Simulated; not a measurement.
All-electron atom: the protactinium ion Pa36+ in [Kr] 4d10 4f9. Method: Dirac Kohn-Sham, exchange-only PBE, spin-unpolarised, spherical densities, finite nucleus; open shells fill j = l - 1/2 first; Fermi nuclear charge, rms radius 5.6995 fm; computed with a radial shooting solver on a logarithmic mesh with Libxc functionals.

X-ray form factor f0, the Fourier transform of the density (f0(0) = 55):

sin(theta)/lambda (1/angstrom)  f0 (electrons)
0.05                                    54.928
0.1                                     54.712
0.15                                    54.355
0.2                                     53.861
0.25                                    53.236
0.3                                     52.486
0.4                                     50.649
0.5                                     48.428
0.6                                     45.914
0.8                                     40.387
1                                       34.786
1.25                                    28.505
1.5                                     23.529
2                                       17.416

The calculation behind this took 0.12 s of wall time on one thread (processor not recorded).
